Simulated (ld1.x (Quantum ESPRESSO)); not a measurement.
Pseudopotential generation for indium (In): PAW, PBE, scalar-relativistic.

| Quantity | Value |
| --- | --- |
| Element | In |
| Generator | ld1.x (Quantum ESPRESSO) 7.5 |
| Type | PAW |
| Functional | PBE |
| Relativity | scalar-relativistic |
| Frozen core | [Kr] 4d10 |
| Valence charge | 3 |
| Reference configuration | 5s1.5 5p0 (charge +1.5) |
| Partial waves | 5s (bound): rcut 1.60, rcutus 2.00 bohr; 5s channel at 3.3 Ry: rcut 1.60, rcutus 2.00 bohr; 5p (bound, empty): rcut 1.95, rcutus 2.65 bohr; 5p channel at 0.05 Ry: rcut 1.95, rcutus 2.65 bohr |
| Local potential | all-electron potential smoothed inside 2.00 bohr (lloc = -1) |
| Core correction | Bessel-smoothed model core, default radius (core density twice the valence density) |
| Augmentation charge | BESSEL, radius 1.55 bohr |

All-electron outer shells of the reference configuration (PBE, scalar-relativistic, ld1.x):

```json
{"shell": "5s", "level (eV)": "-19.21", "outermost node (bohr)": "1.02", "outermost maximum (bohr)": "2.08"}
{"shell": "5p", "level (eV)": "-12.22", "outermost node (bohr)": "1.13", "outermost maximum (bohr)": "2.54"}
```

Task: Does the generator finish with these settings?

Result: No. ld1.x (Quantum ESPRESSO) 7.5 stopped with "new_paw_hamiltonian: negative rho": the spherical valence density built from the smooth waves and the augmentation charge turned negative at some radius.

Cost: the run behind this lasted 0.15 s of wall time on one thread (processor not recorded).
